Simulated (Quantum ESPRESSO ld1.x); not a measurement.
Species: Cm IV. Configuration: [Rn] 5f7. All-electron calculation, scalar-relativistic Kohn-Sham, BLYP, spin-unpolarised, spherical densities, point nucleus. Program: ld1.x of Quantum ESPRESSO 7.5.

Unscreened Slater integrals over Kohn-Sham orbitals (eV).

F0(5f,5f): 20.645
F2(5f,5f): 10.207
F4(5f,5f): 6.6409
F6(5f,5f): 4.8661
F0(5f,6p): 16.623
F2(5f,6p): 7.4263
G2(5f,6p): 4.9648
G4(5f,6p): 3.6561
F0(5f,6s): 19.121
G3(5f,6s): 6.0904
F0(5f,5d): 24.227
F2(5f,5d): 11.448
F4(5f,5d): 7.3661
G1(5f,5d): 13.585
G3(5f,5d): 8.3913
G5(5f,5d): 5.9882
F0(6p,6p): 14.802
F2(6p,6p): 8.1121
F0(6p,6s): 16.186
G1(6p,6s): 10.002
F0(6p,5d): 18.076
F2(6p,5d): 5.9721
G1(6p,5d): 1.7163
G3(6p,5d): 1.6469
F0(6s,6s): 18.264
F0(6s,5d): 21.501
G2(6s,5d): 3.7045
F0(5d,5d): 30.389
F2(5d,5d): 16.086
F4(5d,5d): 10.971

Derived for the open shells (J is the average intra-shell exchange parameter used in DFT+U). 5f: F4/F2 = 0.651, F6/F2 = 0.477, J = (286 F2 + 195 F4 + 250 F6)/6435 = 0.8439 eV.

Run time: the calculation behind this took 0.87 s of wall time on one thread of Intel Xeon at 2.6 GHz. The host was shared with other jobs.
